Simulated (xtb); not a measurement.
xtb input (GFN1-xTB):

```bash
xtb mol.xyz --gfn 1 --opt tight --chrg 0 --uhf 2
```
mol.xyz:
```
3

Hf     0.12228311    -0.00523979    -0.02792606
F     -0.69893607     1.39751621    -1.06527194
F     -0.27932883    -1.35559791     1.28868040
```

Output:

```
           -------------------------------------------------
          |                Calculation Setup                |
           -------------------------------------------------

           -------------------------------------------------
          |                 G F N 1 - x T B                 |
           -------------------------------------------------

        Reference                      10.1021/acs.jctc.7b00118
      * Hamiltonian:
        H0-scaling (s, p, d)           1.850000    2.250000    2.000000
        zeta-weighting                 0.000000
      * Dispersion:
        s8                             2.400000
        a1                             0.630000
        a2                             5.000000
        s9                             0.000000
      * Repulsion:
        kExp                           1.500000
        rExp                           1.000000
      * Coulomb:
        alpha                          2.000000
        third order                    atomic
        anisotropic                    false
      * Halogen bond correction:
        rad-scale                      1.300000
        damping                        0.440000

          ...................................................
          :                      SETUP                      :
          :.................................................:
          :  # basis functions                  18          :
          :  # atomic orbitals                  17          :
          :  # shells                            7          :
          :  # electrons                        18          :
          :  # halogen bonds                     0          :
          :  max. iterations                   250          :
          :  Hamiltonian                  GFN1-xTB          :
          :  restarted?                      false          :
          :  GBSA solvation                  false          :
          :  PC potential                    false          :
          :  electronic temp.          300.0000000     K    :
          :  accuracy                    1.0000000          :
          :  -> integral cutoff          0.2500000E+02      :
          :  -> integral neglect         0.1000000E-07      :
          :  -> SCF convergence          0.1000000E-05 Eh   :
          :  -> wf. convergence          0.2000000E-04 e    :
          :  Broyden damping             0.4000000          :
          :  net charge                          0          :
          :  unpaired electrons                  2          :
          ...................................................

 iter      E             dE          RMSdq      gap      omega  full diag
   1    -11.3561436 -0.113561E+02  0.698E+00    0.01       0.0  T
   2    -11.3785741 -0.224305E-01  0.407E+00    0.01       1.0  T
   3    -11.3790590 -0.484926E-03  0.156E+00    0.01       1.0  T
   4    -11.3804856 -0.142659E-02  0.545E-02    0.01       1.1  T
   5    -11.3804983 -0.127064E-04  0.242E-02    0.01       2.4  T
   6    -11.3805003 -0.199866E-05  0.390E-03    0.01      14.8  T
   7    -11.3805004 -0.598393E-07  0.824E-06    0.01    7007.1  T
[...]

 SCC (total)                   0 d,  0 h,  0 min,  0.003 sec
 SCC setup                      ...        0 min,  0.000 sec (  1.553%)
 Dispersion                     ...        0 min,  0.000 sec (  0.358%)
 classical contributions        ...        0 min,  0.000 sec (  0.145%)
 integral evaluation            ...        0 min,  0.001 sec ( 24.107%)
 iterations                     ...        0 min,  0.000 sec (  8.985%)
 molecular gradient             ...        0 min,  0.001 sec ( 29.190%)
 printout                       ...        0 min,  0.001 sec ( 35.278%)

         :::::::::::::::::::::::::::::::::::::::::::::::::::::
         ::                     SUMMARY                     ::
         :::::::::::::::::::::::::::::::::::::::::::::::::::::
         :: total energy             -11.381621410977 Eh    ::
         :: gradient norm              0.000195007607 Eh/a0 ::
         :: HOMO-LUMO gap              0.000000000000 eV    ::
         ::.................................................::
         :: SCC energy               -11.399832286763 Eh    ::
         :: -> electrostatic           0.131623536870 Eh    ::
         :: repulsion energy           0.018568898847 Eh    ::
         :: dispersion energy         -0.000358023062 Eh    ::
         :: halogen bond corr.         0.000000000000 Eh    ::
         :: add. restraining           0.000000000000 Eh    ::
         :: total charge              -0.000000000054 e     ::
         :::::::::::::::::::::::::::::::::::::::::::::::::::::

           -------------------------------------------------
          |                Property Printout                |
           -------------------------------------------------

    * Orbital Energies and Occupations

         #    Occupation            Energy/Eh            Energy/eV
      -------------------------------------------------------------
         1        2.0000           -0.7906262             -21.5140
         2        2.0000           -0.7711493             -20.9840
         3        2.0000           -0.4971969             -13.5294
         4        2.0000           -0.4943640             -13.4523
         5        2.0000           -0.4943640             -13.4523
         6        2.0000           -0.4836779             -13.1615
         7        2.0000           -0.4836779             -13.1615
         8        2.0000           -0.4818198             -13.1110
         9        1.0000           -0.3046039              -8.2887
        10        0.5000           -0.2765510              -7.5253 (HOMO)
        11        0.5000           -0.2765510              -7.5253 (LUMO)
        12                         -0.2534412              -6.8965
        13                         -0.2534412              -6.8965
        14                         -0.1779846              -4.8432
        15                         -0.1779846              -4.8432
        16                          0.0639396               1.7399
        17                          0.0987074               2.6860
      -------------------------------------------------------------
                  HL-Gap            0.0000000 Eh            0.0000 eV
             Fermi-level           -0.3348814 Eh           -9.1126 eV

  Mulliken/CM5 charges         n(s)   n(p)   n(d)
     1Hf    1.00645  1.35569   0.777  0.567  1.650
     2F    -0.50323 -0.67784   1.794  5.709  0.000
     3F    -0.50323 -0.67784   1.794  5.709  0.000

Wiberg/Mayer (AO) data.
largest (>0.10) Wiberg bond orders for each atom

 ---------------------------------------------------------------------------
     #   Z sym  total        # sym  WBO       # sym  WBO       # sym  WBO
 ---------------------------------------------------------------------------
     1  72 Hf   1.764 --     3 F    0.882     2 F    0.882
     2   9 F    0.912 --     1 Hf   0.882
     3   9 F    0.912 --     1 Hf   0.882
 ---------------------------------------------------------------------------

Topologies differ in total number of bonds
Writing topology from bond orders to xtbtopo.mol

 dipole moment from electron density (au)
     X       Y       Z
   0.0006  -0.0000  -0.0001  total (Debye):    0.002

           -------------------------------------------------
Note: The following floating-point exceptions are signalling: IEEE_DENORMAL
normal termination of xtb
          |                Geometry Summary                 |
           -------------------------------------------------

      molecular mass/u    :      216.4817850
   center of mass at/Å    :       -0.2851452       0.0122184       0.0651192
  moments of inertia/u·Å² :        0.4537576E-05   0.1268706E+03   0.1268706E+03
rotational constants/cm⁻¹ :        0.3715118E+07   0.1328727E+00   0.1328727E+00

 * 2 selected distances

     #   Z          #   Z                                           value/Å
     1  72 Hf       2   9 F                                       1.8272876 (max)
     1  72 Hf       3   9 F                                       1.8272876 (min)

 * 1 distinct bonds (by element types)

   Z      Z             #   av. dist./Å        max./Å        min./Å
   9 F   72 Hf          2     1.8272876     1.8272876     1.8272876

optimized geometry written to: xtbopt.xyz

           -------------------------------------------------
          | TOTAL ENERGY              -11.381621410977 Eh   |
          | GRADIENT NORM               0.000195007607 Eh/α |
          | HOMO-LUMO GAP               0.000000000000 eV   |
           -------------------------------------------------

------------------------------------------------------------------------
------------------------------------------------------------------------
 total:
 SCF:
 ANC optimizer:
```
